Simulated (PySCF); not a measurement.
Isomers of C7H13P.

All values: PBE0/pcSseg-1 (PySCF) at GFN2-xTB geometries, gas phase, one conformer each.

Question: Rank by HOMO–LUMO gap, highest first.
A. `[CH2:1]=[CH:2][PH:3][CH:4]1[CH2:5][CH2:6][CH2:7][CH2:8]1` with C1–C2–P3–C4 115°, C2–P3–C4–C5 -165°, P3–C4–C5–C6 -162°, C4–C5–C6–C7 31°, C5–C6–C7–C8 -9°, C6–C7–C8–C4 -16°
B. `[CH:1]#[C:2][P@:3](=[CH2:4])([CH3:5])[CH2:6][CH2:7][CH3:8]` with C2–P3–C6–C7 -84°, P3–C6–C7–C8 65°
C. `[CH3:1][CH2:2][C:3]1=[CH:4][P:5]([CH3:6])[CH2:7][CH2:8]1` with C1–C2–C3–C4 0°, C3–C4–P5–C6 89°, C4–P5–C7–C8 18°, P5–C7–C8–C3 -21°, C2–C3–C8–C7 -166°
D. `[CH2:1]=[P@:2]1([CH3:3])[CH:4]=[C:5]([CH3:6])[CH2:7][CH2:8]1` with C1–P2–C4–C5 -152°, C4–C5–C7–C8 15°, C5–C7–C8–P2 -22°, C1–P2–C8–C7 141°
E. `[CH3:1][CH:2]([CH3:3])[C:4]1=[CH:5][CH2:6][PH:7][CH2:8]1` with C1–C2–C4–C5 -115°, C4–C5–C6–P7 -16°, C5–C6–P7–C8 21°, C6–P7–C8–C4 -22°, C2–C4–C8–P7 -164°
F. `[CH:1]#[C:2][P:3]([CH2:4][CH3:5])[CH:6]([CH3:7])[CH3:8]` with C2–P3–C4–C5 68°, C2–P3–C6–C7 -68°

Answer: E (7.12 eV), F (6.84 eV), A (6.54 eV), C (6.36 eV), B (5.27 eV), D (4.77 eV).

Question: Rank by HOMO energy, lowest first.
A. `[CH2:1]=[CH:2][CH2:3][P@@:4](=[CH2:5])([CH3:6])[CH:7]=[CH2:8]` with C1–C2–C3–P4 99°, C2–C3–P4–C5 -176°, C3–P4–C7–C8 148°
B. `[CH:1]#[C:2][P@:3](=[CH2:4])([CH3:5])[CH2:6][CH2:7][CH3:8]` with C2–P3–C6–C7 -84°, P3–C6–C7–C8 65°
C. `[CH3:1][CH2:2][C:3]1=[CH:4][P:5]([CH3:6])[CH2:7][CH2:8]1` with C1–C2–C3–C4 0°, C3–C4–P5–C6 89°, C4–P5–C7–C8 18°, P5–C7–C8–C3 -21°, C2–C3–C8–C7 -166°
D. `[CH2:1]=[P@:2]1([CH3:3])[CH:4]=[C:5]([CH3:6])[CH2:7][CH2:8]1` with C1–P2–C4–C5 -152°, C4–C5–C7–C8 15°, C5–C7–C8–P2 -22°, C1–P2–C8–C7 141°
E. `[CH3:1][CH2:2][CH2:3][P:4]1[CH2:5][CH:6]=[CH:7][CH2:8]1` with C1–C2–C3–P4 178°, C2–C3–P4–C5 84°, C3–P4–C5–C6 80°, P4–C5–C6–C7 13°, C6–C7–C8–P4 -13°, C3–P4–C8–C7 -82°

Answer: E (-6.59 eV), C (-6.23 eV), B (-5.38 eV), A (-5.19 eV), D (-5.05 eV).

Question: Rank by the highest IAO charge on any atom, lowest value first.
A. `[CH3:1][CH:2]([CH3:3])[C:4]1=[CH:5][CH2:6][PH:7][CH2:8]1` with C1–C2–C4–C5 -115°, C4–C5–C6–P7 -16°, C5–C6–P7–C8 21°, C6–P7–C8–C4 -22°, C2–C4–C8–P7 -164°
B. `[CH:1]#[C:2][P:3]([CH2:4][CH3:5])[CH:6]([CH3:7])[CH3:8]` with C2–P3–C4–C5 68°, C2–P3–C6–C7 -68°
C. `[CH3:1][CH2:2][C:3]1=[CH:4][P:5]([CH3:6])[CH2:7][CH2:8]1` with C1–C2–C3–C4 0°, C3–C4–P5–C6 89°, C4–P5–C7–C8 18°, P5–C7–C8–C3 -21°, C2–C3–C8–C7 -166°
D. `[CH2:1]=[CH:2][PH:3][CH:4]1[CH2:5][CH2:6][CH2:7][CH2:8]1` with C1–C2–P3–C4 115°, C2–P3–C4–C5 -165°, P3–C4–C5–C6 -162°, C4–C5–C6–C7 31°, C5–C6–C7–C8 -9°, C6–C7–C8–C4 -16°
E. `[CH2:1]=[P@:2]1([CH3:3])[CH:4]=[C:5]([CH3:6])[CH2:7][CH2:8]1` with C1–P2–C4–C5 -152°, C4–C5–C7–C8 15°, C5–C7–C8–P2 -22°, C1–P2–C8–C7 141°
F. `[CH:1]#[C:2][P@:3](=[CH2:4])([CH3:5])[CH2:6][CH2:7][CH3:8]` with C2–P3–C6–C7 -84°, P3–C6–C7–C8 65°

Answer: A (+0.328 e), D (+0.354 e), C (+0.486 e), B (+0.526 e), E (+1.169 e), F (+1.203 e).

All values together:

```
             SMILES  μ (D)  HOMO (eV)  LUMO (eV)  lowest IAO charge (e)  highest IAO charge (e)  lowest Hirshfeld charge (e)  highest Hirshfeld charge (e)
      CCC1=CP(C)CC1   1.97      -6.23       0.13             -0.610 (C)              +0.486 (P)                   -0.173 (C)                    +0.131 (P)
C=CC[P@@](=C)(C)C=C   2.62      -5.19      -0.60             -0.922 (C)              +1.179 (P)                   -0.323 (C)                    +0.371 (P)
      C#CP(CC)C(C)C   1.37      -6.69       0.14             -0.419 (C)              +0.526 (P)                   -0.125 (C)                    +0.187 (P)
      CC(C)C1=CCPC1   1.54      -6.69       0.42             -0.444 (C)              +0.328 (P)                   -0.118 (C)                    +0.100 (P)
      CCP1CC=C(C)C1   1.46      -6.52       0.55             -0.448 (C)              +0.460 (P)                   -0.122 (C)                    +0.141 (P)
        CCCP1CC=CC1   1.19      -6.59       0.42             -0.447 (C)              +0.461 (P)                   -0.118 (C)                    +0.144 (P)
C=[P@]1(C)C=C(C)CC1   4.06      -5.05      -0.28             -0.915 (C)              +1.169 (P)                   -0.335 (C)                    +0.357 (P)
        C=CPC1CCCC1   1.32      -6.64      -0.10             -0.332 (C)              +0.354 (P)                   -0.102 (C)                    +0.115 (P)
        C#CCP(C)CCC   1.61      -6.70       0.87             -0.612 (C)              +0.511 (P)                   -0.168 (C)                    +0.163 (P)
  C#C[P@](=C)(C)CCC   2.87      -5.38      -0.11             -0.906 (C)              +1.203 (P)                   -0.308 (C)                    +0.393 (P)
```

Conformers: `[CH3:1][CH2:2][C:3]1=[CH:4][P:5]([CH3:6])[CH2:7][CH2:8]1` with C1–C2–C3–C4 0°, C3–C4–P5–C6 89°, C4–P5–C7–C8 18°, P5–C7–C8–C3 -21°, C2–C3–C8–C7 -166°; `[CH2:1]=[CH:2][CH2:3][P@@:4](=[CH2:5])([CH3:6])[CH:7]=[CH2:8]` with C1–C2–C3–P4 99°, C2–C3–P4–C5 -176°, C3–P4–C7–C8 148°; `[CH:1]#[C:2][P:3]([CH2:4][CH3:5])[CH:6]([CH3:7])[CH3:8]` with C2–P3–C4–C5 68°, C2–P3–C6–C7 -68°; `[CH3:1][CH:2]([CH3:3])[C:4]1=[CH:5][CH2:6][PH:7][CH2:8]1` with C1–C2–C4–C5 -115°, C4–C5–C6–P7 -16°, C5–C6–P7–C8 21°, C6–P7–C8–C4 -22°, C2–C4–C8–P7 -164°; `[CH3:1][CH2:2][P:3]1[CH2:4][CH:5]=[C:6]([CH3:7])[CH2:8]1` with C1–C2–P3–C4 -174°, C2–P3–C4–C5 81°, P3–C4–C5–C6 13°, C5–C6–C8–P3 -14°, C2–P3–C8–C6 -79°; `[CH3:1][CH2:2][CH2:3][P:4]1[CH2:5][CH:6]=[CH:7][CH2:8]1` with C1–C2–C3–P4 178°, C2–C3–P4–C5 84°, C3–P4–C5–C6 80°, P4–C5–C6–C7 13°, C6–C7–C8–P4 -13°, C3–P4–C8–C7 -82°; `[CH2:1]=[P@:2]1([CH3:3])[CH:4]=[C:5]([CH3:6])[CH2:7][CH2:8]1` with C1–P2–C4–C5 -152°, C4–C5–C7–C8 15°, C5–C7–C8–P2 -22°, C1–P2–C8–C7 141°; `[CH2:1]=[CH:2][PH:3][CH:4]1[CH2:5][CH2:6][CH2:7][CH2:8]1` with C1–C2–P3–C4 115°, C2–P3–C4–C5 -165°, P3–C4–C5–C6 -162°, C4–C5–C6–C7 31°, C5–C6–C7–C8 -9°, C6–C7–C8–C4 -16°; `[CH:1]#[C:2][CH2:3][P:4]([CH3:5])[CH2:6][CH2:7][CH3:8]` with C2–C3–P4–C5 69°, C3–P4–C6–C7 -176°, P4–C6–C7–C8 -176°; `[CH:1]#[C:2][P@:3](=[CH2:4])([CH3:5])[CH2:6][CH2:7][CH3:8]` with C2–P3–C6–C7 -84°, P3–C6–C7–C8 65°.

Cost: 10 timed runs behind this (PBE0/pcSseg-1 NMR shielding; inputs of 21 atoms) took 29 s to 1.9 min of wall time each (median 47 s), on one thread of various Arm Neoverse processors (where recorded). Some hosts were shared, so the times are rough.
